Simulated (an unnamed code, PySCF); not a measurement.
Precursor series Ti CH3-SH. Isolated molecules, 0 K electronic values unless said otherwise. One relaxed conformer stands for each flexible species; it need not be the lowest.

Quantity: redistribution energy (mixed species minus the weighted end members), in kcal/mol.

Level 1: frozen-core MP2/def2-TZVPP // BP86-D3(BJ)/def2-SVP (unnamed code)
Level 2: B3LYP/3-21G // BP86-D3(BJ)/def2-SVP (PySCF)
Level 3: frozen-core MP2/6-31G* (LANL2DZ on Ti) // BP86-D3(BJ)/def2-SVP (PySCF)
Level 4: HF/6-31G* (LANL2DZ on Ti) // BP86-D3(BJ)/def2-SVP (PySCF)

```csv
species,level 1,level 2,level 3,level 4
2 of 4 CH3 replaced by SH: [Ti(CH3)2(SH)2],0.10,-2.76,1.12,-5.73
1 of 4 CH3 replaced by SH: [Ti(CH3)3(SH)],-0.08,-1.87,0.00,-3.88
3 of 4 CH3 replaced by SH: [Ti(CH3)(SH)3],-0.90,-1.90,0.38,-4.26
```
